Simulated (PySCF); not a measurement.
Computed vibrations of Lu(CN)3

Lu(CN)3 (singlet in the valence; each metal's 4f electrons, 14 of them, lie in its core potential, out of spins and levels). PySCF 2.14.0, RKS PBE0, Lu lcecp-1-SVP with ECP60, C def2-SVP, N def2-SVP; non-relativistic Hamiltonian with scalar-relativistic core potentials where named; density fitting; no spin-orbit coupling. Central differences of gradients.

```xyz
7

Lu    0.0000    0.0000    0.0000
C     2.2911    0.0000    0.0000
N     3.4570    0.0000    0.0000
C    -1.1455    1.9841    0.0000
N    -1.7285    2.9938    0.0000
C    -1.1455   -1.9841    0.0000
N    -1.7285   -2.9939    0.0000
```

Run from Python with OMP_NUM_THREADS=2. Where DIIS fails, smearing, a level shift and second-order steps follow.
It took 70 s on 2 threads of Intel(R) Xeon(R) Platinum 8259CL CPU @ 2.50GHz (Skylake/Cascade Lake), on a shared host.

**Question.** What are the harmonic wavenumbers and infrared intensities?

**Answer.** Modes are labelled in D3h; negative numbers are unstable modes, those under 60 cm⁻¹ near the noise; a finer grid moves soft modes by up to 10 cm⁻¹.
| cm⁻¹ | km/mol | symmetry |
| --- | --- | --- |
| 24 | 44.4 | a2'' |
| 50 | 9.2 | e' |
| 50 | 9.2 | e' |
| 132 | 14.1 | a2'' |
| 139 | 0.0 | e'' |
| 139 | 0.0 | e'' |
| 149 | 0.0 | a2' |
| 218 | 0.4 | e' |
| 218 | 0.4 | e' |
| 361 | 0.0 | a1' |
| 381 | 120.8 | e' |
| 381 | 120.8 | e' |
| 2290 | 124.9 | e' |
| 2290 | 124.9 | e' |
| 2292 | 0.0 | a1' |

**Question.** Is this a minimum?

**Answer.** Yes, within the noise of the softest modes. Ideal gas at 298.15 K and 1 bar: S = 431.0 J/(mol K), Cp = 124.5 J/(mol K), H − H(0 K) = 29.0 kJ/mol (rigid rotor, harmonic modes, spin degeneracy alone, that of the 4f electrons in the core included; the modes under 60 cm⁻¹ make these uncertain).

An lcecp potential fixes the number of 4f electrons, so in runs with it no electron can move into or out of that shell.
